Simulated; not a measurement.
Results of a calculation; reference values are marked as such.
Ra II, configuration [Rn] 7s1. Level of theory: Dirac Kohn-Sham, Slater X-alpha with alpha = 0.698, spin-unpolarised, spherical densities, finite nucleus; Fermi nuclear charge, rms radius 5.7211 fm (a radial shooting solver on a logarithmic mesh with Libxc functionals).

X-ray form factor f0, the Fourier transform of the density (f0(0) = 87):

sin(theta)/lambda (1/angstrom),f0 (electrons)
0.05,85.621
0.1,82.254
0.15,78.093
0.2,73.781
0.25,69.609
0.3,65.724
0.4,58.896
0.5,53.057
0.6,47.960
0.8,39.680
1,33.414
1.25,27.325
1.5,22.591
2,16.653

Cost: the calculation behind this took 0.35 s on one thread (processor not recorded).
